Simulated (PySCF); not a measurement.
Ga(H)2(Cl)(NH3) (ClGaH₅N), SMILES N.[GaH2][Cl] (of its parts, which are bonded in the computed structure), neutral, multiplicity 1. Atoms are numbered in the order given.

```xyz
8

Ga     0.5871    -0.3784     0.0000
H      1.1777    -0.7787     1.3977
H      1.1777    -0.7787    -1.3977
Cl    -0.3888     1.6149     0.0000
N     -1.2934    -1.3798     0.0000
H     -1.4652    -1.9506    -0.8273
H     -1.4652    -1.9506     0.8273
H     -1.9617    -0.6053     0.0000
```
Charge 0, spin multiplicity 1.

The structure is a stationary point at PBE0-D3(BJ)/def2-SVP.

Calculation: PySCF with B3LYP/pcSseg-1.

GIAO shieldings, no solvent; atoms alike by connectivity are averaged. δ = σ(ref) − σ: ¹H against TMS (σ = 31.68 ppm); ³⁵Cl against HCl (σ = 933.3 ppm); ¹⁵N against NH3 (σ = 265.5 ppm), references at their B3LYP-D3(BJ)/def2-TZVP geometries, non-relativistic (without spin–orbit terms, shifts of atoms bonded to Cl or Br come out too high).

Computed chemical shifts:
```tsv
nucleus	atoms	count	δ (ppm)
¹H	H2, H3	2	5.02
¹H	H6, H7, H8	3	2.43
³⁵Cl	Cl4	1	-26.2
¹⁵N	N5	1	44.0
```
